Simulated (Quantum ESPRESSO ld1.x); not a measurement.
Input (ld1.x (Quantum ESPRESSO 7.5)):

```
 &input
    atom='Np',
    iswitch=1,
    rel=2,
    dft='PZ',
    config='[Kr] 4d1 5s0 5p0',
    rel_dist='average',
    verbosity='high',
    lsmall=.true.,
    prefix='ld1',
    max_out_wfc=37,
    file_charge='ld1.rho',
 /
```

Command: `OMP_NUM_THREADS=1 ld1.x < ld1.in > ld1.out`

Standard output:

```
     Program LD1 v.7.5 starts

     --------------------------- All-electron run ----------------------------

     dirac relativistic calculation

     atomic number is 93.00
     dft =PZ   lsd =0 sic =0 latt =0  beta=0.20 tr2=1.0E-14
     Exchange-correlation= PZ
                           (   1   1   0   0   0   0   0)
     mesh =2143 r(mesh) =  99.82319 a.u. xmin = -8.00 dx = 0.00800
     1 Ry =  13.60569312 eV, c = 137.03599908

     n l j   nl                  e(Ry)          e(Ha)          e(eV)
     Spin orbit split results
     1 0 0.5 1S 1( 2.00)   -8965.736573761   -4482.868286880-121985.0604442
     2 0 0.5 2S 1( 2.00)   -1867.776531291    -933.888265646 -25412.3943071
     2 1 0.5 2P 1( 2.00)   -1810.219176352    -905.109588176 -24629.2865988
     2 1 1.5 2P 1( 4.00)   -1512.981106449    -756.490553224 -20585.1566352
     3 0 0.5 3S 1( 2.00)    -635.528337646    -317.764168823  -8646.8035330
     3 1 0.5 3P 1( 2.00)    -610.213066541    -305.106533271  -8302.3717230
     3 1 1.5 3P 1( 4.00)    -539.274399764    -269.637199882  -7337.2019923
     4 0 0.5 4S 1( 2.00)    -300.379989029    -150.189994515  -4086.8779510
     4 1 0.5 4P 1( 2.00)    -289.145399246    -144.572699623  -3934.0235701
     4 1 1.5 4P 1( 4.00)    -265.323418512    -132.661709256  -3609.9090106
     3 2 1.5 3D 1( 4.00)    -500.670549561    -250.335274781  -6811.9698531
     3 2 2.5 3D 1( 6.00)    -486.189560512    -243.094780256  -6614.9459599
     4 2 1.5 4D 1( 0.40)    -248.487478635    -124.243739318  -3380.8443792
     4 2 2.5 4D 1( 0.60)    -243.594593778    -121.797296889  -3314.2732894
     5 0 0.5 5S 1( 0.00)    -174.112149042     -87.056074521  -2368.9164689
     5 1 0.5 5P 1( 0.00)    -168.637854138     -84.318927069  -2294.4348923
     5 1 1.5 5P 1( 0.00)    -157.951158027     -78.975579014  -2149.0349845
     Averaged results
     1 0     1S 1( 2.00)   -8965.736573761   -4482.868286880-121985.0604442
     2 0     2S 1( 2.00)   -1867.776531291    -933.888265646 -25412.3943071
     2 1     2P 1( 6.00)   -1612.060463083    -806.030231542 -21933.1999564
     3 0     3S 1( 2.00)    -635.528337646    -317.764168823  -8646.8035330
     3 1     3P 1( 6.00)    -562.920622023    -281.460311012  -7658.9252359
     4 0     4S 1( 2.00)    -300.379989029    -150.189994515  -4086.8779510
     4 1     4P 1( 6.00)    -273.264078756    -136.632039378  -3717.9471971
     3 2     3D 1(10.00)    -491.981956132    -245.990978066  -6693.7555172
     4 2     4D 1( 1.00)    -245.551747721    -122.775873861  -3340.9017253
     5 0     5S 1( 0.00)    -174.112149042     -87.056074521  -2368.9164689
     5 1     5P 1( 0.00)    -161.513390064     -80.756695032  -2197.5016205

     final scf error:  8.2E-15 reached in  19 iterations

     Etot =  -52840.331489 Ry,  -26420.165745 Ha, -718929.334762 eV

     Ekin =   66332.308611 Ry,   33166.154305 Ha,  902497.035095 eV
     Encl = -128155.434592 Ry,  -64077.717296 Ha,-1743643.515097 eV
     Eh   =    9674.788255 Ry,    4837.394128 Ha,  131632.200031 eV
     Exc  =    -691.993764 Ry,    -345.996882 Ha,   -9415.054791 eV

     normalization and overlap integrals

     s(1S/1S) =  1.000000  <r> =   0.0134  <r2> =    0.0003  r(max) =   0.0079
     LC norm =  0.86914838 + SC norm =  0.13085162 =  1.00000000
     s(1S/2S) = -0.000000
     s(1S/3S) = -0.000000
     s(1S/4S) =  0.000000
     s(1S/5S) =  0.000000
     s(2S/2S) =  1.000000  <r> =   0.0555  <r2> =    0.0037  r(max) =   0.0476
     LC norm =  0.96905677 + SC norm =  0.03094323 =  1.00000000
     s(2S/3S) =  0.000000
     s(2S/4S) = -0.000000
     s(2S/5S) =  0.000000
     s(2P/2P) =  1.000000  <r> =   0.0449  <r2> =    0.0026  r(max) =   0.0346
     LC norm =  0.96895541 + SC norm =  0.03104459 =  1.00000000
     s(2P/3P) =  0.000000
     s(2P/4P) =  0.000000
     s(2P/5P) =  0.000000
     s(2P/2P) =  1.000000  <r> =   0.0552  <r2> =    0.0037  r(max) =   0.0429
     LC norm =  0.97385495 + SC norm =  0.02614505 =  1.00000000
     s(2P/3P) =  0.000000
     s(2P/4P) =  0.000000
     s(2P/5P) =  0.000000
     s(3S/3S) =  1.000000  <r> =   0.1430  <r2> =    0.0235  r(max) =   0.1336
     LC norm =  0.98908489 + SC norm =  0.01091511 =  1.00000000
     s(3S/4S) =  0.000000
     s(3S/5S) =  0.000000
     s(3P/3P) =  1.000000  <r> =   0.1341  <r2> =    0.0211  r(max) =   0.1244
     LC norm =  0.98914787 + SC norm =  0.01085213 =  1.00000000
     s(3P/4P) =  0.000000
     s(3P/5P) =  0.000000
     s(3P/3P) =  1.000000  <r> =   0.1517  <r2> =    0.0267  r(max) =   0.1413
     LC norm =  0.99053189 + SC norm =  0.00946811 =  1.00000000
     s(3P/4P) =  0.000000
     s(3P/5P) =  0.000000
     s(4S/4S) =  1.000000  <r> =   0.2869  <r2> =    0.0929  r(max) =   0.2835
     LC norm =  0.99514173 + SC norm =  0.00485827 =  1.00000000
     s(4S/5S) =  0.000000
     s(4P/4P) =  1.000000  <r> =   0.2818  <r2> =    0.0904  r(max) =   0.2790
     LC norm =  0.99522144 + SC norm =  0.00477856 =  1.00000000
     s(4P/5P) =  0.000000
     s(4P/4P) =  1.000000  <r> =   0.3075  <r2> =    0.1073  r(max) =   0.3046
     LC norm =  0.99567498 + SC norm =  0.00432502 =  1.00000000
     s(4P/5P) =  0.000000
     s(3D/3D) =  1.000000  <r> =   0.1304  <r2> =    0.0199  r(max) =   0.1085
     LC norm =  0.99069266 + SC norm =  0.00930734 =  1.00000000
     s(3D/4D) =  0.000000
     s(3D/3D) =  1.000000  <r> =   0.1356  <r2> =    0.0213  r(max) =   0.1130
     LC norm =  0.99103456 + SC norm =  0.00896544 =  1.00000000
     s(3D/4D) =  0.000000
     s(4D/4D) =  1.000000  <r> =   0.2936  <r2> =    0.0989  r(max) =   0.2881
     LC norm =  0.99584287 + SC norm =  0.00415713 =  1.00000000
     s(4D/4D) =  1.000000  <r> =   0.3005  <r2> =    0.1034  r(max) =   0.2951
     LC norm =  0.99595086 + SC norm =  0.00404914 =  1.00000000
     s(5S/5S) =  1.000000  <r> =   0.4868  <r2> =    0.2656  r(max) =   0.5043
     LC norm =  0.99731402 + SC norm =  0.00268598 =  1.00000000
     s(5P/5P) =  1.000000  <r> =   0.4859  <r2> =    0.2658  r(max) =   0.5043
     LC norm =  0.99735928 + SC norm =  0.00264072 =  1.00000000
     s(5P/5P) =  1.000000  <r> =   0.5193  <r2> =    0.3032  r(max) =   0.5419
     LC norm =  0.99754808 + SC norm =  0.00245192 =  1.00000000

     LC charge = 36.29664594 + SC charge =  0.70335406 = 37.00000000

     ------------------------ End of All-electron run ------------------------
```

Run on one thread of a shared host, so times are rough (Intel(R) Xeon(R) Processor @ 2.60GHz): 0.4 s of CPU time, 1.3 s wall, 19 iterations on 2143 mesh points.
